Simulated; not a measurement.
Cf+, configuration [Rn] 5f9.5 6d0.5 7s1 (fractional occupations, a model configuration).

Calculated with a radial shooting solver on a logarithmic mesh with Libxc functionals: scalar-relativistic Kohn-Sham, LDA (Slater exchange, Perdew-Wang correlation), spin-polarised, spherical densities, finite nucleus; open shells are filled with parallel spins first (spin-orbit coupling, left out, can overturn this in heavy ions); Fermi nuclear charge, rms radius 5.84 fm (estimated from 0.836 A^(1/3) + 0.57 fm).

Energy parts (eV):
| part | energy |
|---|---|
| total | -895169.29 |
| kinetic | 1081673.75 |
| electron-nucleus | -2292422.77 |
| Hartree | 329565.79 |
| exchange-correlation | -13986.06 |

Orbitals (lengths in bohr, moments of r in powers of bohr; r(90%) holds 90 % of the orbital's charge):
orbital  occ.  eigenvalue (eV)  r(90%)
1s up       1        -135397.2  0.0231
1s down     1        -135397.2  0.0231
2s up       1        -25959.11  0.0815
2s down     1        -25959.06  0.0815
2p up       3        -21072.41  0.0809
2p down     3        -21072.37  0.0809
3s up       1        -6691.646   0.198
3s down     1        -6691.072   0.198
3p up       3        -5354.755   0.210
3p down     3        -5354.154   0.210
3d up       5        -4301.997   0.198
3d down     5        -4301.505   0.198
4s up       1        -1771.564   0.413
4s down     1        -1771.133   0.413
4p up       3        -1335.791   0.453
4p down     3        -1335.389   0.453
4d up       5        -935.3731   0.479
4d down     5        -934.9297   0.479
4f up       7        -525.0316   0.485
4f down     7        -524.4214   0.485
5s up       1        -411.5246   0.830
5s down     1        -409.7040   0.829
5p up       3        -272.3487   0.948
5p down     3        -270.1075   0.946
5d up       5        -136.6912    1.12
5d down     5        -134.1264    1.12
5f up       7         -13.9768    1.87
5f down   2.5         -11.4623    1.91
6s up       1         -65.8696    1.84
6s down     1         -63.5157    1.85
6p up       3         -33.2441    2.37
6p down     3         -31.3708    2.39
6d up     0.5          -7.8620    4.41
6d down     0          -6.5698    4.65
7s up       1         -10.5062    4.95
7s down     0          -9.3021    5.14

The highest occupied level is 6d up at -7.862 eV. The configuration is held as typed, so some empty levels lie below it. Spin moment in Bohr magnetons: 6.

Run time: the calculation behind this took 0.41 s on one thread (processor not recorded).
